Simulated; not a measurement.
Results of a calculation; reference values are marked as such.
Md2+, 99 electrons, occupied as [Rn] 5f13 (the NIST ground configuration). Code: a radial shooting solver on a logarithmic mesh with Libxc functionals. Model: scalar-relativistic Kohn-Sham, PBE, spin-unpolarised, spherical densities, finite nucleus; Fermi nuclear charge, rms radius 5.89 fm (estimated from 0.836 A^(1/3) + 0.57 fm).

Normalised radial functions P(r) = r R(r), r in bohr:

```
   r/bohr * 5s, o 5p (the largest magnitude, 1.58, reaches the edge; | marks zero, & curves that meet)
 0.002474                             |o   *
 0.003326                             |o    *
 0.004471                             |o    *
 0.005964                             | o  *
 0.008018                             |  o*
  0.01078                             | * o
  0.01438                            *|     o
  0.01933                        *    |      o
  0.02599                     *       |       o
  0.03466                     *       |      o
   0.0466                         *   |  o
  0.06216                         o   |   *
  0.08357                   o         |          *
   0.1124                   o         |         *
   0.1499                          *  o
   0.2015             *               |            o
   0.2709                  *          |             o
   0.3613                           o |         *
   0.4857        o                    |                          *
   0.6531    o                        |                       *
    0.871             o               |          *
    1.171                        o    |  *
    1.562                            o*
      2.1                             &
    2.823                             &
    3.766                             &
    5.063                             &
```

5s: eigenvalue -468.46 eV, 4 radial nodes at r = 0.0129, 0.0544, 0.142, 0.319 bohr, <r> = 0.556 bohr, 90 % of the charge inside 0.783 bohr. 5p: eigenvalue -307.13 eV, 3 radial nodes at r = 0.0526, 0.150, 0.351 bohr, <r> = 0.632 bohr, 90 % of the charge inside 0.897 bohr.

Run time: the calculation behind this took 0.25 s on one thread (processor not recorded).
